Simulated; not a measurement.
Hs, 108 electrons, occupied as [Rn] 5f14 6d6 7s1 7p1 (not the ground configuration).

Calculated with a radial shooting solver on a logarithmic mesh with Libxc functionals: scalar-relativistic Kohn-Sham, LDA (Slater exchange, Perdew-Wang correlation), spin-polarised, spherical densities, finite nucleus; open shells are filled with parallel spins first (spin-orbit coupling, left out, can overturn this in heavy ions); Fermi nuclear charge, rms radius 5.97 fm (estimated from 0.836 A^(1/3) + 0.57 fm).

Energy parts (eV):
part                       energy
total                 -1156618.99
kinetic                1484779.48
electron-nucleus      -3041722.20
Hartree                 417102.79
exchange-correlation    -16779.07

Orbitals (lengths in bohr, moments of r in powers of bohr; <r^-3> diverges for s and p1/2; r(max) is where P^2 peaks):
orbital  occ.  eigenvalue (eV)  <r^-3>       <r^4>    r(max)
1s up       1        -174001.9       -   7.859e-08  0.005810
1s down     1        -174001.9       -   7.859e-08  0.005810
2s up       1        -34794.32       -   9.813e-06   0.03685
2s down     1        -34794.22       -   9.813e-06   0.03685
2p up       3        -26824.68   97360  0.00001108   0.03348
2p down     3        -26824.58   97360  0.00001108   0.03348
3s up       1        -9224.796       -   0.0003474    0.1060
3s down     1        -9224.740       -   0.0003474    0.1060
3p up       3        -7086.065   25210   0.0004877    0.1133
3p down     3        -7086.009   25210   0.0004877    0.1133
3d up       5        -5681.103    2337   0.0003892   0.09359
3d down     5        -5681.023    2337   0.0003892   0.09359
4s up       1        -2574.481       -    0.006548    0.2349
4s down     1        -2574.383       -    0.006548    0.2349
4p up       3        -1881.114    7193     0.01021    0.2599
4p down     3        -1881.017    7193     0.01021    0.2599
4d up       5        -1346.300   625.3     0.01243    0.2625
4d down     5        -1346.191   625.3     0.01243    0.2625
4f up       7        -834.0780   146.4     0.01164    0.2218
4f down     7        -833.9746   146.4     0.01164    0.2218
5s up       1        -639.9298       -     0.09782    0.4704
5s down     1        -639.7239       -     0.09781    0.4704
5p up       3        -411.0851    2000      0.1749    0.5345
5p down     3        -410.8847    2000      0.1747    0.5345
5d up       5        -219.9955   150.6      0.3128    0.5903
5d down     5        -219.7638   150.6      0.3117    0.5903
6s up       1        -107.2309       -       1.958    0.9532
6s down     1        -106.2751       -       1.919    0.9514
6p up       3         -50.0107   352.0       5.280     1.162
6p down     3         -48.3036   360.8       5.097     1.156
5f up       7         -45.0731   23.34       1.035    0.6702
5f down     7         -44.5746   23.53      0.9968    0.6697
7s up       1         -10.2033       -       102.0     2.311
6d up       5          -8.0262   12.62       42.69     1.595
7s down     0          -7.7765       -       126.3     2.333
6d down     1          -5.5401   12.81       50.66     1.576
7p up       1          -2.5952   23.53       745.5     3.443
7p down     0          -1.3135   14.42        1758     3.866

The highest occupied level is 7p up at -2.595 eV. The configuration is held as typed, so some empty levels lie below it. The density falls to 0.001 e/bohr^3 at r = 4.88 bohr. The spin density at the nucleus is 962 e/bohr^3 (1s 2, 2s -5, 3s 2, 4s 2, 5s -0, 6s -103, 7s 1064). Spin moment in Bohr magnetons: 6.

Time and hardware: the calculation behind this took 0.52 s of wall time on one thread (processor not recorded).
